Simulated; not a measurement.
Species: Sn. Configuration: [Kr] 4d10 5s2 5p2.

Calculated with a radial shooting solver on a logarithmic mesh with Libxc functionals: scalar-relativistic Kohn-Sham, OLYP, spin-unpolarised, spherical densities, finite nucleus; Fermi nuclear charge, rms radius 4.6519 fm.

Energy parts (eV):
total: -168151.883
kinetic: 175554.378
electron-nucleus: -406597.885
Hartree: 67444.406
exchange-correlation: -4552.782

Orbitals (lengths in bohr, moments of r in powers of bohr; r(90%) holds 90 % of the orbital's charge):
| orbital | occ. | eigenvalue (eV) | <r^4> | r(90%) | <r^2> | <1/r> |
|---|---|---|---|---|---|---|
| 1s | 2 | -29009.75 | 3.408e-06 | 0.0522 | 0.001143 | 53.07 |
| 2s | 2 | -4383.391 | 0.0005923 | 0.194 | 0.01857 | 12.11 |
| 2p | 6 | -3935.817 | 0.0004260 | 0.178 | 0.01466 | 11.65 |
| 3s | 2 | -846.5480 | 0.02640 | 0.499 | 0.1315 | 4.304 |
| 3p | 6 | -700.2447 | 0.02792 | 0.507 | 0.1322 | 4.098 |
| 3d | 10 | -475.2499 | 0.02534 | 0.495 | 0.1172 | 3.870 |
| 4s | 2 | -134.2943 | 0.8543 | 1.18 | 0.7574 | 1.695 |
| 4p | 6 | -90.0694 | 1.243 | 1.30 | 0.8948 | 1.539 |
| 4d | 10 | -26.1278 | 3.773 | 1.70 | 1.423 | 1.221 |
| 5s | 2 | -10.3255 | 69.27 | 3.55 | 6.531 | 0.5401 |
| 5p | 2 | -3.4461 | 313.0 | 5.13 | 12.81 | 0.3934 |

The highest occupied level is 5p at -3.446 eV. Summed over all electrons, <r^2> = 62.15 bohr^2, which gives a Langevin (diamagnetic) susceptibility term of -49.2 x 10^-6 cm^3/mol.

Timing: the run behind this needed 0.1 s (wall time) on one thread (processor not recorded).
